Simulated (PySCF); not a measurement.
PySCF input file for Ga(H)(F)(Me) (CH4FGa), SMILES [CH3][GaH][F], HF/def2-TZVPD. Coordinates come from a B3LYP-D3(BJ)/def2-TZVP optimisation.

```python
import numpy as np
from pyscf import gto, scf, dft, lo
from pyscf.data import radii
from pyscf.prop.polarizability import rks as pol

mol = gto.M(
    atom='''
    Ga   -0.17461788   -0.29332396    0.07245183
    H    -0.87569028   -1.63458907    0.45368419
    F     1.43875253   -0.14430826    0.80467748
    C    -0.70394931    1.23915081   -1.03345635
    H    -1.61314153    1.69466257   -0.63704047
    H    -0.91446980    0.91449930   -2.05396039
    H     0.09137886    1.98233920   -1.05004906
    ''',
    basis='def2-TZVPD',
    charge=0,
    spin=0,
    max_memory=1600,
    verbose=4,
)
mf = scf.RHF(mol).density_fit(auxbasis='def2-universal-jkfit')
mf.conv_tol = 1e-10
mf.max_cycle = 100
mf.kernel()
mf.analyze()

# [left out here: the lines that compute and print the populations, bond orders and multipoles]
```

Program output:

```
PySCF version 2.14.0

[INPUT] verbose = 4
[INPUT] num. atoms = 7
[INPUT] num. electrons = 50
[INPUT] charge = 0
[INPUT] spin (= nelec alpha-beta = 2S) = 0
[INPUT] symmetry False subgroup None
[INPUT] Mole.unit = angstrom
[INPUT] Symbol           X                Y                Z      unit          X                Y                Z       unit  Magmom
[INPUT]  1 Ga    -0.174617880000  -0.293323960000   0.072451830000 AA   -0.329979969652  -0.554301950173   0.136914115924 Bohr   0.0
[INPUT]  2 H     -0.875690280000  -1.634589070000   0.453684190000 AA   -1.654814799144  -3.088925668508   0.857338866145 Bohr   0.0
[INPUT]  3 F      1.438752530000  -0.144308260000   0.804677480000 AA    2.718848242725  -0.272703088913   1.520620055805 Bohr   0.0
[INPUT]  4 C     -0.703949310000   1.239150810000  -1.033456350000 AA   -1.330271401477   2.341655657933  -1.952949463193 Bohr   0.0
[INPUT]  5 H     -1.613141530000   1.694662570000  -0.637040470000 AA   -3.048395691862   3.202448130852  -1.203832018564 Bohr   0.0
[INPUT]  6 H     -0.914469800000   0.914499300000  -2.053960390000 AA   -1.728097471186   1.728153218106  -3.881422607805 Bohr   0.0
[INPUT]  7 H      0.091378860000   1.982339200000  -1.050049060000 AA    0.172681018975   3.746078173989  -1.984305140757 Bohr   0.0

nuclear repulsion = 188.813814580479
number of shells = 65
number of NR pGTOs = 257
number of NR cGTOs = 167
basis = def2-TZVPD
ecp = {}


******** <class 'pyscf.df.df_jk.DFRHF'> ********
method = DFRHF
initial guess = minao
damping factor = 0
level_shift factor = 0
DIIS = <class 'pyscf.scf.diis.CDIIS'>
diis_start_cycle = 1
diis_space = 8
diis_damp = 0
SCF conv_tol = 1e-10
SCF conv_tol_grad = None
SCF max_cycles = 100
direct_scf = False
Set gradient conv threshold to 1e-05
Initial guess from minao.
******** <class 'pyscf.df.df.DF'> ********
auxbasis = def2-universal-jkfit
init E= -2062.28118628812
  HOMO = -0.29962497246968  LUMO = 0.0221328569741535  gap/eV = 8.75548
[...]
MO #88  energy= 1.17040547369483   occ= 0
MO #89  energy= 1.17424462697247   occ= 0
MO #90  energy= 1.18267643550969   occ= 0
MO #91  energy= 1.22112469596652   occ= 0
MO #92  energy= 1.25302949998697   occ= 0
MO #93  energy= 1.32666466216411   occ= 0
MO #94  energy= 1.35185818486636   occ= 0
MO #95  energy= 1.39093288132053   occ= 0
MO #96  energy= 1.39889616829239   occ= 0
MO #97  energy= 1.40895528273886   occ= 0
MO #98  energy= 1.45069943328288   occ= 0
MO #99  energy= 1.45695562709135   occ= 0
MO #100 energy= 1.48412354801005   occ= 0
MO #101 energy= 1.53235275200574   occ= 0
MO #102 energy= 1.59148451541657   occ= 0
MO #103 energy= 1.70000378722911   occ= 0
MO #104 energy= 1.87784699465905   occ= 0
MO #105 energy= 2.01518275953377   occ= 0
MO #106 energy= 2.02684041705434   occ= 0
MO #107 energy= 2.06646737199779   occ= 0
MO #108 energy= 2.15462160657636   occ= 0
MO #109 energy= 2.16185143380792   occ= 0
MO #110 energy= 2.24103791414098   occ= 0
MO #111 energy= 2.33988146081965   occ= 0
MO #112 energy= 2.39763161189833   occ= 0
MO #113 energy= 2.46215414051125   occ= 0
MO #114 energy= 2.5282209776766    occ= 0
MO #115 energy= 2.59588217128249   occ= 0
MO #116 energy= 2.61852778610268   occ= 0
MO #117 energy= 2.64720078425476   occ= 0
MO #118 energy= 2.65213875159269   occ= 0
MO #119 energy= 2.69000113559314   occ= 0
MO #120 energy= 2.72807516925581   occ= 0
MO #121 energy= 2.73510598287874   occ= 0
MO #122 energy= 2.75245682597468   occ= 0
MO #123 energy= 2.77809871035693   occ= 0
MO #124 energy= 2.80948589161682   occ= 0
MO #125 energy= 2.81687205030558   occ= 0
MO #126 energy= 2.8650356114063    occ= 0
MO #127 energy= 2.90525686195332   occ= 0
MO #128 energy= 2.95614939090753   occ= 0
MO #129 energy= 2.96012867988768   occ= 0
MO #130 energy= 2.99509336066154   occ= 0
MO #131 energy= 3.11232391298745   occ= 0
MO #132 energy= 3.23136622405156   occ= 0
MO #133 energy= 3.30707065825062   occ= 0
MO #134 energy= 3.51666428947798   occ= 0
MO #135 energy= 3.57844323540576   occ= 0
MO #136 energy= 3.63136373743599   occ= 0
MO #137 energy= 3.66854085599285   occ= 0
MO #138 energy= 3.68416776512205   occ= 0
MO #139 energy= 3.69602799723429   occ= 0
MO #140 energy= 3.88171092347353   occ= 0
MO #141 energy= 3.92790037602956   occ= 0
MO #142 energy= 3.96101336147932   occ= 0
MO #143 energy= 3.97353676252695   occ= 0
MO #144 energy= 4.03293666667437   occ= 0
MO #145 energy= 4.07744261411521   occ= 0
MO #146 energy= 4.30220330629616   occ= 0
MO #147 energy= 4.43819982623983   occ= 0
MO #148 energy= 4.67444719538895   occ= 0
MO #149 energy= 4.71903065410909   occ= 0
MO #150 energy= 4.72380519509398   occ= 0
MO #151 energy= 4.88705428664253   occ= 0
MO #152 energy= 4.98422720860768   occ= 0
MO #153 energy= 6.17198607362227   occ= 0
MO #154 energy= 7.47048891470028   occ= 0
MO #155 energy= 7.47184045692669   occ= 0
MO #156 energy= 7.47781807925017   occ= 0
MO #157 energy= 7.48952627060993   occ= 0
MO #158 energy= 7.55432776498726   occ= 0
MO #159 energy= 7.58670294733647   occ= 0
MO #160 energy= 7.64346775275763   occ= 0
MO #161 energy= 9.15590121735826   occ= 0
MO #162 energy= 9.16714985096186   occ= 0
MO #163 energy= 9.2277387249359    occ= 0
MO #164 energy= 9.29985346392453   occ= 0
MO #165 energy= 9.57583394266641   occ= 0
MO #166 energy= 23.4459236507876   occ= 0
MO #167 energy= 58.9551035677984   occ= 0
 ** Mulliken pop on meta-lowdin orthogonal AOs  **
 ** Mulliken pop  **
pop of  0 Ga 1s           1.99997
pop of  0 Ga 2s           1.99973
pop of  0 Ga 3s           1.99630
pop of  0 Ga 4s           0.89336
pop of  0 Ga 5s           0.00419
pop of  0 Ga 6s           0.00070
pop of  0 Ga 7s           0.00063
pop of  0 Ga 2px          1.99998
pop of  0 Ga 2py          1.99998
pop of  0 Ga 2pz          1.99998
pop of  0 Ga 3px          1.99983
pop of  0 Ga 3py          1.99986
pop of  0 Ga 3pz          1.99979
pop of  0 Ga 4px          0.30155
pop of  0 Ga 4py          0.57977
pop of  0 Ga 4pz          0.22680
pop of  0 Ga 5px          0.00755
pop of  0 Ga 5py          0.00770
pop of  0 Ga 5pz          0.00393
pop of  0 Ga 6px          0.00025
pop of  0 Ga 6py          0.00037
pop of  0 Ga 6pz          0.00023
pop of  0 Ga 3dxy         1.99964
pop of  0 Ga 3dyz         1.99917
pop of  0 Ga 3dz^2        1.99961
pop of  0 Ga 3dxz         1.99924
pop of  0 Ga 3dx2-y2      1.99921
pop of  0 Ga 4dxy         0.00377
pop of  0 Ga 4dyz         0.00145
pop of  0 Ga 4dz^2        0.00143
pop of  0 Ga 4dxz         0.00207
pop of  0 Ga 4dx2-y2      0.00235
pop of  0 Ga 5dxy         0.00163
pop of  0 Ga 5dyz         0.00065
pop of  0 Ga 5dz^2        0.00056
pop of  0 Ga 5dxz         0.00073
pop of  0 Ga 5dx2-y2      0.00055
pop of  0 Ga 6dxy         0.00025
pop of  0 Ga 6dyz         0.00019
pop of  0 Ga 6dz^2        0.00019
pop of  0 Ga 6dxz         0.00032
pop of  0 Ga 6dx2-y2      0.00053
pop of  0 Ga 7dxy         0.00017
pop of  0 Ga 7dyz         0.00012
pop of  0 Ga 7dz^2        0.00013
pop of  0 Ga 7dxz         0.00006
pop of  0 Ga 7dx2-y2      0.00009
pop of  0 Ga 4f-3         0.00072
pop of  0 Ga 4f-2         0.00058
pop of  0 Ga 4f-1         0.00005
pop of  0 Ga 4f+0         0.00016
pop of  0 Ga 4f+1         0.00109
pop of  0 Ga 4f+2         0.00039
pop of  0 Ga 4f+3         0.00066
pop of  1 H 1s            1.12195
pop of  1 H 2s            0.00123
pop of  1 H 3s            0.00094
pop of  1 H 2px           0.00069
pop of  1 H 2py           0.00238
pop of  1 H 2pz           0.00042
pop of  1 H 3px           0.00058
pop of  1 H 3py           0.00023
pop of  1 H 3pz           0.00033
pop of  2 F 1s            1.99999
pop of  2 F 2s            1.86387
pop of  2 F 3s            0.00122
pop of  2 F 4s            0.00082
pop of  2 F 5s            0.00074
pop of  2 F 6s            0.00045
pop of  2 F 2px           1.84868
pop of  2 F 2py           1.95626
pop of  2 F 2pz           1.92251
pop of  2 F 3px           0.00195
pop of  2 F 3py           0.00454
pop of  2 F 3pz           0.00264
pop of  2 F 4px           0.00185
pop of  2 F 4py           0.00184
pop of  2 F 4pz           0.00166
pop of  2 F 5px           0.00034
pop of  2 F 5py           0.00059
pop of  2 F 5pz           0.00056
pop of  2 F 3dxy          0.00085
pop of  2 F 3dyz          0.00020
pop of  2 F 3dz^2         0.00064
pop of  2 F 3dxz          0.00158
pop of  2 F 3dx2-y2       0.00155
pop of  2 F 4dxy          0.00021
pop of  2 F 4dyz          0.00005
pop of  2 F 4dz^2         0.00019
pop of  2 F 4dxz          0.00050
pop of  2 F 4dx2-y2       0.00051
pop of  2 F 5dxy          0.00002
pop of  2 F 5dyz          0.00001
pop of  2 F 5dz^2         0.00003
pop of  2 F 5dxz          0.00009
pop of  2 F 5dx2-y2       0.00008
pop of  2 F 4f-3          0.00001
pop of  2 F 4f-2          0.00001
pop of  2 F 4f-1          0.00000
pop of  2 F 4f+0          0.00001
pop of  2 F 4f+1          0.00001
pop of  2 F 4f+2          0.00003
pop of  2 F 4f+3          0.00003
pop of  3 C 1s            1.99999
pop of  3 C 2s            1.06848
pop of  3 C 3s            0.00130
pop of  3 C 4s            0.00340
pop of  3 C 5s            0.00032
pop of  3 C 6s            0.00012
pop of  3 C 2px           1.12715
pop of  3 C 2py           1.19640
pop of  3 C 2pz           1.15317
pop of  3 C 3px           0.00095
pop of  3 C 3py           0.00157
pop of  3 C 3pz           0.00089
pop of  3 C 4px           0.00035
pop of  3 C 4py           0.00052
pop of  3 C 4pz           0.00033
pop of  3 C 3dxy          0.00135
pop of  3 C 3dyz          0.00115
pop of  3 C 3dz^2         0.00096
pop of  3 C 3dxz          0.00087
pop of  3 C 3dx2-y2       0.00093
pop of  3 C 4dxy          0.00079
pop of  3 C 4dyz          0.00021
pop of  3 C 4dz^2         0.00070
pop of  3 C 4dxz          0.00018
pop of  3 C 4dx2-y2       0.00021
pop of  3 C 5dxy          0.00014
pop of  3 C 5dyz          0.00011
pop of  3 C 5dz^2         0.00011
pop of  3 C 5dxz          0.00010
pop of  3 C 5dx2-y2       0.00009
pop of  3 C 4f-3          0.00055
pop of  3 C 4f-2          0.00027
pop of  3 C 4f-1          0.00047
pop of  3 C 4f+0          0.00043
pop of  3 C 4f+1          0.00012
pop of  3 C 4f+2          0.00001
pop of  3 C 4f+3          0.00019
pop of  4 H 1s            0.87695
pop of  4 H 2s            0.00306
pop of  4 H 3s            0.00163
pop of  4 H 2px           0.00099
pop of  4 H 2py           0.00060
pop of  4 H 2pz           0.00020
pop of  4 H 3px           0.00025
pop of  4 H 3py           0.00037
pop of  4 H 3pz           0.00031
pop of  5 H 1s            0.87703
pop of  5 H 2s            0.00306
pop of  5 H 3s            0.00163
pop of  5 H 2px           0.00019
pop of  5 H 2py           0.00025
pop of  5 H 2pz           0.00136
pop of  5 H 3px           0.00041
pop of  5 H 3py           0.00039
pop of  5 H 3pz           0.00014
pop of  6 H 1s            0.87202
pop of  6 H 2s            0.00378
pop of  6 H 3s            0.00182
pop of  6 H 2px           0.00076
pop of  6 H 2py           0.00083
pop of  6 H 2pz           0.00012
pop of  6 H 3px           0.00041
pop of  6 H 3py           0.00015
pop of  6 H 3pz           0.00034
 [note: PySCF takes these on meta-Lowdin orbitals]
 ** Mulliken atomic charges  **
charge of    0Ga =      0.95980
charge of    1H =     -0.12875
charge of    2F =     -0.61712
charge of    3C =     -0.56489
charge of    4H =      0.11563
charge of    5H =      0.11555
charge of    6H =      0.11978
Dipole moment(X, Y, Z, Debye): -2.53761,  0.34066, -1.46679
Mulliken charges [ 0.9334 -0.2262 -0.5242 -0.7435  0.1828  0.1842  0.1934] spin [0. 0. 0. 0. 0. 0. 0.]
lowdin charges [ 0.7542 -0.1041 -0.4101 -0.2173 -0.0103 -0.0103 -0.002 ] spin [0. 0. 0. 0. 0. 0. 0.]
meta_lowdin charges [ 0.9598 -0.1288 -0.6171 -0.5649  0.1156  0.1156  0.1198] spin [0. 0. 0. 0. 0. 0. 0.]
IAO charges [ 1.1341 -0.2011 -0.6329 -0.7377  0.1444  0.1443  0.1489] spin [0. 0. 0. 0. 0. 0. 0.]
bond order Ga1-H2: Mayer 0.942, Wiberg (Lowdin) 0.869
bond order Ga1-F3: Mayer 0.748, Wiberg (Lowdin) 1.441
bond order H2-F3: Mayer 0.012, Wiberg (Lowdin) 0.139
bond order Ga1-C4: Mayer 0.948, Wiberg (Lowdin) 0.962
bond order H2-C4: Mayer 0.029, Wiberg (Lowdin) 0.125
bond order F3-C4: Mayer 0.017, Wiberg (Lowdin) 0.149
bond order Ga1-H5: Mayer 0.035, Wiberg (Lowdin) 0.152
bond order C4-H5: Mayer 0.974, Wiberg (Lowdin) 0.999
bond order Ga1-H6: Mayer 0.035, Wiberg (Lowdin) 0.151
bond order C4-H6: Mayer 0.973, Wiberg (Lowdin) 0.999
bond order H5-H6: Mayer 0.034, Wiberg (Lowdin) 0.138
bond order Ga1-H7: Mayer 0.046, Wiberg (Lowdin) 0.148
bond order C4-H7: Mayer 0.997, Wiberg (Lowdin) 0.992
bond order H5-H7: Mayer 0.023, Wiberg (Lowdin) 0.134
bond order H6-H7: Mayer 0.023, Wiberg (Lowdin) 0.134
dipole / D [-2.5376  0.3407 -1.4668] traceless quadrupole (Buckingham) / D A [[-4.1531 -1.1174 -5.2598]
 [-1.1174  0.9676  3.0085]
 [-5.2598  3.0085  3.1856]]
ESP charges [ 1.1246 -0.2915 -0.5454 -0.8697  0.1805  0.1806  0.2209]
Isotropic polarizability 37.5254687626
Polarizability anisotropy 6.08674367654
 [note: both in bohr^3. PySCF takes this anisotropy from the diagonal elements only, so it depends on the axes; the off-diagonal elements (xy -0.24, xz 1.91, yz -5.50) make the true anisotropy much larger]
```

The run converged.

Cost: around 6 core-seconds (rough).
